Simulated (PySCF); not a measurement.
**Dipole moment and polarisability of `CC(=O)N=C(C)C`**

Species: C₅H₉NO.
Geometry (GFN2-xTB, Å), atoms numbered from 1 in this order:
```xyz
16
C5H9NO angstrom
C      2.519    0.659   -0.124
C      1.514   -0.476   -0.158
O      1.748   -1.566   -0.630
N      0.387   -0.191    0.546
C     -0.807    0.051    0.243
C     -1.302    0.213   -1.163
C     -1.815    0.227    1.332
H      2.055    1.586   -0.452
H      2.867    0.791    0.898
H      3.361    0.411   -0.764
H     -2.142   -0.457   -1.334
H     -1.652    1.233   -1.320
H     -0.516   -0.013   -1.878
H     -2.272    1.213    1.265
H     -2.605   -0.514    1.222
H     -1.347    0.109    2.304
```

Level: PBE0/def2-SVPD (PySCF), static field, nuclei fixed, core orbitals frozen in the response. The polarisability tensor in these axes (au):

```
x   92.29 -4.85 -4.62
y   -4.85 63.19  3.46
z   -4.62  3.46 64.82
```

**Question.** Give the principal values, the mean and the anisotropy Δα = √{½[(α1 − α2)² + (α2 − α3)² + (α1 − α3)²]}.

**Answer.** Principal values 60.42, 65.90 and 93.98 au; mean 73.43 au = 10.88 Å³ = 12.11 × 10⁻⁴⁰ C²·m²/J; Δα = 31.19 au (42 % of the mean).

**Question.** What is the dipole moment, and where does it point?

**Answer.** (-2.77, 3.30, 0.23) D, 4.31 D in size, pointing from the negative to the positive side. Measured along this direction, the outermost atoms are O3 at the negative end and H14 at the positive end.

**Question.** What molar refraction does this α imply?

**Answer.** Lorentz–Lorenz: R = (4π/3)N_A α = 2.5225 cm³/(mol·Å³) × 10.88 Å³ = 27.4 cm³/mol, in the limit of long wavelengths.

**Question.** Traceless (Buckingham) quadrupole moment about the centre of nuclear charge: eigenvalues?

**Answer.** -10.31, 1.45, 8.86 D·Å. The values depend on the origin, since the dipole doesn't vanish. The electronic extent ⟨r²⟩ about the same centre is 897 bohr², a root-mean-square distance of 2.16 Å for the 54 electrons.

**Question.** Find the Langevin capture rate constant for NO+ (29.998 u) meeting this molecule (99.068 u), k = 2.342 × 10⁻⁹ cm³/s × √(α in Å³ / reduced mass in u).

**Answer.** The reduced mass is 23.03 u, so k = 1.61 × 10⁻⁹ cm³/s. The formula leaves out the permanent dipole, which adds to the capture rate.

**Question.** Refractivity n − 1 of an ideal gas of it at 273.15 K and 1 atm, from the electronic α?

**Answer.** N = p/kT = 2.6868 × 10¹⁹ cm⁻³, so n − 1 = 2π × N × 10.88 × 10⁻²⁴ cm³ = 1837 × 10⁻⁶ at long wavelengths, for an ideal gas.

Isolated species at its GFN2-xTB geometry (one conformer only).

Timing: the TDDFT PBE0/def2-SVPD run behind this (16 atoms in its input) took 29 s (wall time) on one thread of Arm Neoverse V2, with a peak memory of 0.86 GiB. The host was shared, so the time is rough.
